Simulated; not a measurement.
The structure below was handed to an optimiser as a first guess. [ScH2]+, start shape: bent 90.

```xyz
3

Sc     0.0000     0.0000    -0.9791
H      1.4687     0.0000     0.4896
H     -1.4687     0.0000     0.4896
```
Charge +1, spin multiplicity 1.

Q: What does the optimisation end at, by frozen-core CCSD(T)/def2-TZVP, restricted as run?

A: After 6 energy evaluations the energy has fallen by 90.3 kJ/mol and the intended bonds are there, in a shape that is bent, 107°. The end point (C2v): minimum.

Final geometry:
Bonds (Å): Sc1–H2 1.742, Sc1–H3 1.742; angles (°): H2–Sc1–H3 107.1.

Frozen core orbitals: 5, fewer than the noble-gas cores hold. Bonds are judged by distance (1.2 times the sum of covalent radii, 1.32 for bridging hydrogen, 1.5 where pieces are held stiffly; atoms across a flat four-ring of two O, N, S or halogen bridges, and doubly bridged s-block atoms, are not joined).
